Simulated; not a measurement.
`C[SiH2][SbH][SH]` + NH₃ → `C[SiH2]N` + `[SH][SbH2]`  (cleavage of the Si–Sb bond)

Isolated molecules relaxed with PBE0-D4/def2-TZVP; ΔE leaves out vibrations. CCSD(T)/CBS adds triple-zeta CCSD(T) − MP2 to the extrapolated MP2 energy (def2 sets, frozen cores). This one scheme is used for every species. Functionals use def2-TZVPP. HSE06 is defined as in plane-wave codes. def2 core potentials past Kr. For Sb outer-core shells are correlated without core-valence functions, which leaves a few kJ/mol of doubt a bond. One conformer a species, not always the lowest.

| species | HSE06-D4 energy (Eh) |
| --- | --- |
| `C[SiH2][SbH][SH]` | -970.00978 |
| NH₃ | -56.51284 |
| `C[SiH2]N` | -386.39732 |
| `[SH][SbH2]` | -640.12549 |

(1) Work out ΔE.

Largest T1 diagnostic among the species: 0.013.

Answers

(1) ΔE = (-386.39732) + (-640.12549) − (-970.00978) − (-56.51284) = -0.00019 Eh = -0.01 eV. CCSD(T)/CBS gives -0.07 eV.

From PBE to PBE0 (25 % exact exchange), in def2-TZVPP and without D4, ΔE moves by −0.04 eV. Leaving LDA and LC-ωPBE aside and taking each functional with its dispersion term where it has one, the values, not all of them listed here, spread over 0.23 eV, from CAM-B3LYP-D4 to PBE-D4. LDA lies −0.04 eV from PBE without D4. The D4 term adds +0.11 eV with B3LYP and +0.07 eV with PBE0; it sums over pairs of atoms, weighted by their polarisabilities, and B3LYP, whose exchange is more repulsive, gets the larger term.

B3LYP here is the variant with VWN-RPA as its local correlation; programs differ in this.

Wall-clock times of runs on species here (4 to 11 atoms): LC-wPBE/def2-TZVPP single point (3 runs), 0.75 to 2 s each; PBE0-D4/def2-TZVPP single point (4 runs), 0.46 to 2.5 s each; PBE0-D4/def2-TZVP relaxation (4 runs), 2.4 to 38 s each; PBE0-D4/def2-TZVP vibrational analysis (4 runs), 7.5 s to 1.7 min each. They ran on 2 to 4 threads of various AMD EPYC, Arm Neoverse and Intel Xeon processors (where recorded). Some hosts were shared with other jobs. The program was a development build.
